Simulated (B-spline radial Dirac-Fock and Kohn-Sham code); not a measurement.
# No⁷⁴⁺: scattering cross sections and density moments

System: No⁷⁴⁺, configuration [Ar] 3d10.

Input file task.json (cfg lists n, l and occupation; rrms is the nuclear radius in fm):

```json
{"items": [{
  "Z": 102,
  "q": 74,
  "cfg": [[1, 0, 2], [2, 0, 2], [2, 1, 6], [3, 0, 2], [3, 1, 6], [3, 2, 10]],
  "A": 259,
  "rrms": 5.8989,
  "do": ["scatter"],
  "s": [0.0, 0.05, 0.1, 0.15, 0.2, 0.25, 0.3, 0.35, 0.4, 0.45, 0.5, 0.6, 0.7, 0.8, 0.9, 1.0, 1.1, 1.2, 1.4, 1.6, 1.8, 2.0, 2.5, 3.0, 3.5, 4.0, 5.0, 6.0],
  "pz": [0, 0.1, 0.14, 0.19, 0.27, 0.37, 0.52, 0.72, 1.0, 1.4, 1.9, 2.7, 3.8, 5.2, 7.3, 10.0, 14.0, 20.0, 27.0, 38.0, 52.0],
  "hv_scatter": [2000, 5000, 8047.8, 17479.3, 30000, 50000, 100000, 1000000]
}]}
```

Launch: `python xray_run.py task.json out`

Method: configuration-average Dirac-Fock orbitals. Computed with a radial B-spline solver.

```
Sum of ⟨r⟩                          : 2.575 bohr
Sum of ⟨r²⟩                         : 0.3299 bohr²
Sum of ⟨1/r⟩                        : 758.68 per bohr
Langevin diamagnetic susceptibility : -0.261 × 10⁻⁶ cm³/mol
Lamb shielding (α²/3)Σ⟨1/r⟩         : 13470 ppm
```

Coherent scattering is the Thomson cross section weighted by f₀², without anomalous dispersion; incoherent scattering is Klein-Nishina weighted by S. The Lamb formula is the non-relativistic shielding expression. Electron correlation is left out. A dash stands where the photon energy is too low for the impulse approximation behind that column.

```tsv
hν (keV)	coherent (b)	incoherent (b)	incoherent per electron (b)
2	520.4	–	–
5	514.3	–	–
8.0478	503.0	–	–
17.4793	443.0	–	–
30	338.1	–	–
50	204.0	–	–
100	79.69	7.499	0.268
1000	1.487	5.660	0.202
```

Incoherent scattering overtakes coherent scattering between 100 and 1000 keV.
